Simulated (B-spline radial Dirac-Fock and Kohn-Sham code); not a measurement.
# EELS cross sections of the Gd N2 (4p1/2) edge

System: atomic gadolinium, configuration [Xe] 4f7 5d1 6s2. Calculated with an atomic code on a B-spline grid, using the first Born approximation with generalised oscillator strengths from a Dirac-Hartree-Slater potential (longitudinal and transverse terms; continuum final states only, so no white lines or fine structure). The edge is taken at 286.0 eV (tabulated value).

Generalised oscillator strength df/dE of the whole subshell in 10⁻³ per eV, against momentum transfer:

| q (1/a₀) | 6 eV above | 20 eV above | 30 eV above | 300 eV above |
| --- | --- | --- | --- | --- |
| 0.0400 | 0.691 | 0.693 | 0.692 | 0.585 |
| 0.0527 | 0.691 | 0.693 | 0.692 | 0.585 |
| 0.0695 | 0.691 | 0.693 | 0.692 | 0.585 |
| 0.0916 | 0.691 | 0.694 | 0.692 | 0.585 |
| 0.121 | 0.692 | 0.694 | 0.692 | 0.585 |
| 0.159 | 0.693 | 0.695 | 0.693 | 0.586 |
| 0.210 | 0.695 | 0.696 | 0.694 | 0.586 |
| 0.277 | 0.698 | 0.699 | 0.695 | 0.588 |
| 0.365 | 0.703 | 0.703 | 0.697 | 0.590 |
| 0.481 | 0.713 | 0.711 | 0.702 | 0.594 |
| 0.634 | 0.731 | 0.726 | 0.712 | 0.601 |
| 0.836 | 0.764 | 0.757 | 0.733 | 0.614 |
| 1.10 | 0.828 | 0.818 | 0.780 | 0.636 |
| 1.45 | 0.946 | 0.944 | 0.882 | 0.678 |
| 1.91 | 1.14 | 1.18 | 1.09 | 0.758 |
| 2.52 | 1.39 | 1.55 | 1.44 | 0.918 |
| 3.33 | 1.50 | 1.86 | 1.79 | 1.22 |
| 4.39 | 1.22 | 1.71 | 1.73 | 1.63 |
| 5.78 | 0.666 | 1.05 | 1.11 | 1.62 |
| 7.62 | 0.256 | 0.426 | 0.462 | 0.878 |
| 10.0 | 0.0551 | 0.102 | 0.114 | 0.241 |
| 13.2 | 0.00419 | 0.0116 | 0.0138 | 0.0344 |
| 17.5 | 0.00103 | 0.00168 | 0.00189 | 0.00416 |
| 23.0 | 0.000347 | 0.000512 | 0.000567 | 0.00115 |
| 30.3 | 7.99e-05 | 0.000105 | 0.000113 | 0.000235 |
| 40.0 | 1.28e-05 | 1.40e-05 | 1.45e-05 | 2.87e-05 |

As q goes to zero the values tend to the optical oscillator strength. At 300 eV above the edge the largest value on this grid is at q = 4.39 per a₀; a free electron at rest would take up the loss of 586 eV at q = 6.56 per a₀, where the Bethe ridge forms once the loss is well above the edge energy.
